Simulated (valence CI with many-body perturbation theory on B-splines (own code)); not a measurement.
# Level structure of Rn⁷⁹⁺

Calculated by valence CI with perturbative core correlation (CI+MBPT): five valence electrons over a frozen Dirac-Fock core [He], radial functions for each j: 9 s, 9 p, 8 d, 6 f, 3 g, 1 h, with the one-electron correlation potential Σ1, the two-electron term Σ2, the three-electron term Σ3, Breit, model QED; selected CI, second order for the rest, scaled by the run's own slope (own B-spline code, finite nucleus).

No measured spectrum was set against this ion. As an estimate, large intervals hold to a few tenths of a per cent, small ones and those within an open d or f shell to about a per cent. Among the levels kept, up to 2700 cm⁻¹ of a level comes from second order outside the variational space, and about a tenth of that is noise between levels of different J, which matters for small intervals.

Levels 1 to 45 of 47, with energies above the lowest level, (2s^2 2p1/2^2 2p3/2) J=3/2. "Leading %" is the weight of the configuration and term that name the level; weights of strongly mixed levels are sums over their largest components and can fall short, so below about 35 % the name and the second component can differ from the true leading terms, or belong to a minority configuration. In the jj column 3d3/2^4 stands for four electrons in 3d with j = 3/2.

| No. | Configuration | Term | J | E (Ry) | Leading % | g | Second component | Leading jj |
| --- | --- | --- | --- | --- | --- | --- | --- | --- |
| 1 | 2s2 2p3 | 2P° | 3/2 | 0.0 | 49 | 1.293 | 28 % 2s2 2p3 2D° | 2s^2 2p1/2^2 2p3/2 (100 %) |
| 2 | 2s2 2p3 | 4S° | 3/2 | 208.2 | 56 | 1.422 | 44 % 2s2 2p3 2D° | 2s^2 2p1/2 2p3/2^2 (100 %) |
| 3 | 2s2 2p3 | 2D° | 5/2 | 209.9 | 100 | 1.147 |  | 2s^2 2p1/2 2p3/2^2 (100 %) |
| 4 | 2s2 2p3 | 2P° | 1/2 | 214.9 | 100 | 0.594 |  | 2s^2 2p1/2 2p3/2^2 (100 %) |
| 5 | 2s 2p4 | 4P | 5/2 | 240.9 | 69 | 1.422 | 31 % 2s 2p4 2D | 2s 2p1/2^2 2p3/2^2 (100 %) |
| 6 | 2s 2p4 | 2S | 1/2 | 250.6 | 66 | 1.957 | 24 % 2s 2p4 4P | 2s 2p1/2^2 2p3/2^2 (100 %) |
| 7 | 2s 2p4 | 2P | 3/2 | 250.7 | 53 | 1.156 | 34 % 2s 2p4 2D | 2s 2p1/2^2 2p3/2^2 (100 %) |
| 8 | 2s2 2p3 | 2P° | 3/2 | 423.8 | 51 | 1.277 | 28 % 2s2 2p3 2D° | 2s^2 2p3/2^3 (99 %) |
| 9 | 2s 2p4 | 4P | 3/2 | 451.8 | 86 | 1.580 | 10 % 2s 2p4 2D | 2s 2p1/2 2p3/2^3 (100 %) |
| 10 | 2s 2p4 | 2D | 5/2 | 455.0 | 69 | 1.269 | 31 % 2s 2p4 4P | 2s 2p1/2 2p3/2^3 (100 %) |
| 11 | 2s 2p4 | 2P | 1/2 | 461.4 | 66 | 1.320 | 34 % 2s 2p4 4P | 2s 2p1/2 2p3/2^3 (100 %) |
| 12 | 2s 2p4 | 2D | 3/2 | 461.8 | 56 | 0.983 | 43 % 2s 2p4 2P | 2s 2p1/2 2p3/2^3 (100 %) |
| 13 | 2p5 | 2P° | 3/2 | 497.8 | 99 | 1.285 |  | 2p1/2^2 2p3/2^3 (99 %) |
| 14 | 2s 2p4 | 4P | 1/2 | 671.6 | 42 | 1.889 | 34 % 2s 2p4 2S | 2s 2p3/2^4 (100 %) |
| 15 | 2p5 | 2P° | 1/2 | 708.9 | 100 | 0.594 |  | 2p1/2 2p3/2^4 (100 %) |
| 16 | 2s2 2p2 3s | 4P | 1/2 | 872.0 | 45 | 1.978 | 32 % 2s2 2p2 3s 2S | 2s^2 2p1/2^2 3s (100 %) |
| 17 | 2s2 2p2 3p | 2P° | 1/2 | 881.9 | 47 | 0.636 | 38 % 2s2 2p2 3p 4D° | 2s^2 2p1/2^2 3p1/2 (100 %) |
| 18 | 2s2 2p2 3p | 2P° | 3/2 | 944.6 | 36 | 1.314 | 19 % 2s2 2p2 3p 4D° | 2s^2 2p1/2^2 3p3/2 (100 %) |
| 19 | 2s2 2p2 3d | 2D | 3/2 | 952.5 | 43 | 0.777 | 32 % 2s2 2p2 3d 4F | 2s^2 2p1/2^2 3d3/2 (100 %) |
| 20 | 2s2 2p2 3d | 2D | 5/2 | 968.4 | 37 | 1.181 | 18 % 2s2 2p2 3d 4D | 2s^2 2p1/2^2 3d5/2 (100 %) |
| 21 | 2s2 2p2 3s | 4P | 3/2 | 1082.1 | 88 | 1.641 | 10 % 2s2 2p2 3s 2P | 2s^2 2p1/2 2p3/2 3s (100 %) |
| 22 | 2s2 2p2 3s | 2P | 1/2 | 1083.0 | 67 | 1.282 | 33 % 2s2 2p2 3s 4P | 2s^2 2p1/2 2p3/2 3s (100 %) |
| 23 | 2s2 2p2 3s | 2D | 5/2 | 1083.5 | 66 | 1.288 | 34 % 2s2 2p2 3s 4P | 2s^2 2p1/2 2p3/2 3s (100 %) |
| 24 | 2s2 2p2 3s | 2D | 3/2 | 1084.1 | 64 | 0.932 | 35 % 2s2 2p2 3s 2P | 2s^2 2p1/2 2p3/2 3s (100 %) |
| 25 | 2s2 2p2 3p | 4P° | 1/2 | 1091.8 | 49 | 1.722 | 28 % 2s2 2p2 3p 4D° | 2s^2 2p1/2 2p3/2 3p1/2 (100 %) |
| 26 | 2s2 2p2 3p | 4D° | 3/2 | 1092.3 | 54 | 1.110 | 23 % 2s2 2p2 3p 2D° | 2s^2 2p1/2 2p3/2 3p1/2 (100 %) |
| 27 | 2s2 2p2 3p | 2F° | 5/2 | 1093.2 | 51 | 1.023 | 30 % 2s2 2p2 3p 2D° | 2s^2 2p1/2 2p3/2 3p1/2 (100 %) |
| 28 | 2s2 2p2 3p | 2P° | 3/2 | 1097.4 | 43 | 1.285 | 24 % 2s2 2p2 3p 2D° | 2s^2 2p1/2 2p3/2 3p1/2 (99 %) |
| 29 | 2s 2p3 3s | 4P° | 5/2 | 1111.1 | 49 | 1.565 | 24 % 2s 2p3 3s 6S° | 2s 2p1/2^2 2p3/2 3s (100 %) |
| 30 | 2s 2p3 3s | 2P° | 3/2 | 1113.8 | 36 | 1.397 | 23 % 2s 2p3 3s 4S° | 2s 2p1/2^2 2p3/2 3s (99 %) |
| 31 | 2s 2p3 3s | 2P° | 1/2 | 1119.9 | 43 | 0.820 | 30 % 2s 2p3 3s 4D° | 2s 2p1/2^2 2p3/2 3s (100 %) |
| 32 | 2s 2p3 3s | 2P° | 3/2 | 1120.7 | 39 | 1.361 | 20 % 2s 2p3 3s 4S° | 2s 2p1/2^2 2p3/2 3s (100 %) |
| 33 | 2s 2p3 3p | 2D | 5/2 | 1121.9 | 27 | 1.301 | 19 % 2s 2p3 3p 4D | 2s 2p1/2^2 2p3/2 3p1/2 (100 %) |
| 34 | 2s 2p3 3p | 4P | 3/2 | 1121.9 | 30 | 1.629 | 20 % 2s 2p3 3p 6P | 2s 2p1/2^2 2p3/2 3p1/2 (100 %) |
| 35 | 2s 2p3 3p | 2P | 1/2 | 1129.8 | 37 | 1.258 | 19 % 2s 2p3 3p 4P | 2s 2p1/2^2 2p3/2 3p1/2 (100 %) |
| 36 | 2s 2p3 3p | 2D | 3/2 | 1129.8 | 36 | 0.952 | 21 % 2s 2p3 3p 4F | 2s 2p1/2^2 2p3/2 3p1/2 (100 %) |
| 37 | 2s2 2p2 3p | 4D° | 5/2 | 1153.7 | 52 | 1.397 | 35 % 2s2 2p2 3p 4P° | 2s^2 2p1/2 2p3/2 3p3/2 (100 %) |
| 38 | 2s2 2p2 3p | 2P° | 1/2 | 1154.0 | 37 | 1.546 | 30 % 2s2 2p2 3p 4P° | 2s^2 2p1/2 2p3/2 3p3/2 (100 %) |
| 39 | 2s2 2p2 3p | 2D° | 3/2 | 1154.4 | 53 | 1.096 | 18 % 2s2 2p2 3p 4P° | 2s^2 2p1/2 2p3/2 3p3/2 (100 %) |
| 40 | 2s2 2p2 3p | 2F° | 7/2 | 1154.8 | 66 | 1.201 | 34 % 2s2 2p2 3p 4D° | 2s^2 2p1/2 2p3/2 3p3/2 (100 %) |
| 41 | 2s2 2p2 3p | 4S° | 3/2 | 1156.8 | 34 | 1.411 | 27 % 2s2 2p2 3p 2D° | 2s^2 2p1/2 2p3/2 3p3/2 (100 %) |
| 42 | 2s2 2p2 3p | 2D° | 5/2 | 1157.4 | 67 | 1.160 | 15 % 2s2 2p2 3p 2F° | 2s^2 2p1/2 2p3/2 3p3/2 (100 %) |
| 43 | 2s2 2p2 3p | 2P° | 1/2 | 1159.6 | 87 | 0.600 | 8 % 2s2 2p2 3p 4D° | 2s^2 2p1/2 2p3/2 3p3/2 (100 %) |
| 44 | 2s2 2p2 3d | 4F | 3/2 | 1162.9 | 43 | 0.914 | 25 % 2s2 2p2 3d 2P | 2s^2 2p1/2 2p3/2 3d3/2 (100 %) |
| 45 | 2s2 2p2 3d | 4F | 5/2 | 1162.9 | 52 | 0.942 | 39 % 2s2 2p2 3d 2F | 2s^2 2p1/2 2p3/2 3d3/2 (100 %) |

The ionisation energy to 2s2 2p2 3P_0 of the next ion comes out as 22997 eV (NIST: 22990 ± 140 eV (theoretical)). All 47 levels together are meant to be complete up to 1164.7 Ry.

Run time: the run behind this took 30 s of wall time on one thread of Arm Neoverse V1. The host was shared with other jobs.
